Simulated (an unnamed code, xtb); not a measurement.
# Two isomers of C4H10OSe

Structure I: `CCOC[Se]C`, a singlet. Structure II: `COC[C@H](C)[SeH]`, a singlet. Both are isolated molecules in the gas phase, relaxed with B3LYP/def2-SVP; each stands in its lowest conformer found.

I (Å):

```xyz
16

C    -1.4398    0.8946    0.6481
C    -0.2195    0.3875   -0.0962
C     0.8560   -1.6545   -0.6569
C     2.4429   -0.0800   -2.6928
O    -0.2412   -1.0270   -0.0938
Se    1.0658   -1.4841   -2.6423
H    -2.3614    0.5381    0.1628
H    -1.4400    0.5353    1.6889
H    -1.4548    1.9957    0.6581
H     0.7138    0.7516    0.3839
H    -0.2177    0.7583   -1.1396
H     0.7431   -2.7316   -0.4748
H     1.8150   -1.3082   -0.2245
H     3.3100   -0.3715   -2.0835
H     2.0487    0.8873   -2.3529
H     2.7613    0.0094   -3.7410
```

II (Å):

```xyz
16

C     1.8744   -0.7972    0.0595
C    -0.1018    0.4541   -0.2174
C    -1.6146    0.3507   -0.0352
C    -2.2348   -0.7763   -0.8520
O     0.4793   -0.7568    0.2012
Se   -2.3732    2.1436   -0.4924
H     2.2202   -1.7785    0.4157
H     2.3759   -0.0084    0.6567
H     2.1889   -0.6741   -0.9970
H     0.2976    1.3034    0.3747
H     0.1401    0.6559   -1.2838
H    -1.8147    0.2011    1.0363
H    -3.3164   -0.8620   -0.6665
H    -1.7583   -1.7307   -0.5765
H    -2.0867   -0.6117   -1.9313
H    -3.7401    1.7896   -0.0657
```

Problem. Estimate which is lower in electronic energy at CCSD(T)/def2-SVP + ΔMP2/def2-TZVPP, and by roughly how much.

Solution. Too close to call at this level: CCSD(T)/def2-SVP + ΔMP2/def2-TZVPP gives E(II) − E(I) = +1.88 kJ/mol.

The same difference at several levels:

```
                             level        geometry  E(II) − E(I) (kJ/mol)  departure from the last row (kJ/mol)  job, with rough time for the two
                          GFN2-xTB        GFN2-xTB                   +2.45                                 +0.57                      optimisation
                         HF/STO-3G        GFN2-xTB                  +18.11                                +16.23               single point, 0.5 s
                r2SCAN-D4/def2-SVP        GFN2-xTB                   +0.90                                 −0.98               single point, 4.7 s
                    B3LYP/def2-SVP  B3LYP/def2-SVP                   +2.57                                 +0.69                optimisation, 72 s
                       HF/def2-SVP  B3LYP/def2-SVP                  −12.37                                −14.25           part of the CCSD(T) run
                      MP2/def2-SVP  B3LYP/def2-SVP                  −14.63                                −16.51           part of the CCSD(T) run
                  CCSD(T)/def2-SVP  B3LYP/def2-SVP                  −14.85                                −16.73                      single point
CCSD(T)/def2-SVP + ΔMP2/def2-TZVPP  B3LYP/def2-SVP                   +1.88                                                     single point, 2 min
```

As drawn, II has 1 C–C, 1 Se–H in place of 1 C–Se, 1 C–H.

The largest departure from CCSD(T)/def2-SVP + ΔMP2/def2-TZVPP is that of CCSD(T)/def2-SVP, 16.73 kJ/mol. The last row adds to CCSD(T) the change of the MP2 difference between the two basis sets, here +16.73 kJ/mol, a large step that makes the value less sure.

With thermal terms from frequencies at re-optimised GFN2-xTB minima (ideal gas, soft modes damped towards free rotors, one conformer each, 298.15 K, 1 atm): on the last row, ΔE + ΔZPE = −3.88, ΔH = −4.09, ΔG = −3.15 kJ/mol.

The correlated steps freeze 14 core orbitals; the filled d shell of Se is correlated, in a basis made for valence electrons. Mirror images aren't counted in ΔG. Programs: unnamed code, xtb 6.7.1; the last row on 4 threads of Arm Neoverse V1 on a shared host.
